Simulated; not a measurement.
Reaction (formal exchange of groups at a B–O bond): `CBO[SiH](N)F` + `C=C[SiH3]` → `CB/C=C/[SiH3]` + `N[SiH](O)F`

Isolated molecules relaxed with PBE0-D4/def2-TZVP; ΔE leaves out vibrations. CBS: MP2 limit from def2 TZ/QZ plus the TZ coupled-cluster correction, frozen cores. This one scheme is used for every species. Functionals use def2-TZVPP. B3LYP here is the variant with VWN-RPA as its local correlation; programs differ in this. Each species was taken in one conformer, which may not be the lowest.

CCSD(T)/CBS gives +118.5 kJ/mol.

**Question.** Another level gave +113.5 kJ/mol. Which?
A. PBE/def2-TZVPP
B. HF/def2-TZVPP
C. B3LYP/def2-TZVPP
D. r2SCAN/def2-TZVPP

**Answer.** A. PBE 113.5, r2SCAN 118.8, HF/def2-TZVPP 133.1, B3LYP 123.5 kJ/mol.

Largest T1 diagnostic among the species: 0.012.

In def2-TZVPP, CCSD(T) changes the Hartree–Fock value by −12.7 kJ/mol (the triples alone add −2.0 kJ/mol) and MP2 changes it by −15.0 kJ/mol.

CCSD(T)/CBS has its own doubt, a few kJ/mol and more with outer-core shells, so smaller differences from it don't rank the levels.

Wall-clock times of runs on species here: PBE0-D4/def2-TZVP vibrational analysis (2 runs), 65 to 80 s each. They ran on 2 threads of AMD EPYC 7R13 (where recorded). Some shared hosts; development build.
